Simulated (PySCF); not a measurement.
Geometry:
```
atom   x (Å)   y (Å)   z (Å)
  C1   0.778  -1.257   1.115
  O2   0.073  -0.038   1.164
  C3   0.005   0.652  -0.061
  O4   1.269   1.043  -0.536
  C5   1.909   2.027   0.250
 Si6  -0.770  -0.289  -1.543
  C7  -2.310  -1.182  -0.938
  C8  -2.680  -1.204   0.300
  O9  -2.984  -1.205   1.419
 H10   0.866  -1.596   2.145
 H11   0.234  -2.006   0.528
 H12   1.774  -1.119   0.683
 H13  -0.591   1.544   0.192
 H14   2.885   2.198  -0.200
 H15   1.330   2.958   0.246
 H16   2.029   1.689   1.283
 H17   0.197  -1.235  -2.109
 H18  -1.120   0.716  -2.553
 H19  -2.904  -1.688  -1.675
```

Theoretical values (PySCF): PBE0/pcSseg-1 with gauge-including orbitals, coordinates at the GFN2-xTB level. No relativistic terms, averaged over atoms made equivalent by symmetry, fast rotation or ring inversion, no solvent, single conformer.

Task: Predict the 2D correlation tables (HSQC, COSY, HMBC).

Result: 

HSQC (one-bond C–H):
```csv
δH,δC
5.05 (H13),104.5 (C3)
3.58 (H10/H11/H12/H14/H15/H16),55.1 (C1/C5)
1.42 (H19),-8.4 (C7)
```

COSY cross peaks (H two or three bonds apart, from the bond graph; peaks can be absent where the dihedral angle is near 90°):
```csv
δH,δH
5.05 (H13),4.55 (H17/H18)
4.55 (H17/H18),1.42 (H19)
```

HMBC (two and three bonds, from the bond graph):
```csv
δH,δC
5.05 (H13),"55.1 (C1/C5), -8.4 (C7)"
4.55 (H17/H18),"182.1 (C8), 104.5 (C3), -8.4 (C7)"
3.58 (H10/H11/H12/H14/H15/H16),104.5 (C3)
1.42 (H19),"182.1 (C8), 104.5 (C3)"
```

Chemical shifts δ = σref − σ; ¹H (σref 31.72), ¹³C (σref 186.93) vs TMS, all at this level.

Short H···H contacts in this conformer between protons four or more bonds apart (candidates for NOE cross peaks, intensity ∝ r⁻⁶): H13···H15 2.39 Å, H11···H17 2.75 Å.

Shifts are as computed. Against solution values, carbons near 30 ppm lie about +3 ppm off and those near 130 ppm about +5 ppm. Of 1309 compounds with measured shifts, 239 miss one by over three times the rms of a fit or turn the order of signals round; such compounds aren't used in these exercises.

Cost: the PBE0/pcSseg-1 NMR shielding run behind this (19 atoms in its input) needed 85 s (wall time) on one thread of Arm Neoverse N1, with a peak memory of 0.95 GiB. The host was shared with other jobs, which can slow a run.
